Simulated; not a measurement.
Values are calculated unless marked as measured or tabulated.
All-electron atom: the uranium ion U44+ in [Kr] 4d10 4f2. Code: a radial shooting solver on a logarithmic mesh with Libxc functionals. Model: Dirac Kohn-Sham, exchange-only PBE, spin-unpolarised, spherical densities, finite nucleus; open shells fill j = l - 1/2 first; Fermi nuclear charge, rms radius 5.8571 fm.

X-ray form factor f0, the Fourier transform of the density (f0(0) = 48):

sin(theta)/lambda (1/angstrom)  f0 (electrons)
0.05                                    47.949
0.1                                     47.798
0.15                                    47.547
0.2                                     47.199
0.25                                    46.758
0.3                                     46.228
0.4                                     44.919
0.5                                     43.320
0.6                                     41.488
0.8                                     37.367
1                                       33.035
1.25                                    27.936
1.5                                     23.648
2                                       17.908

Timing: the calculation behind this took 0.12 s of wall time on one thread (processor not recorded).
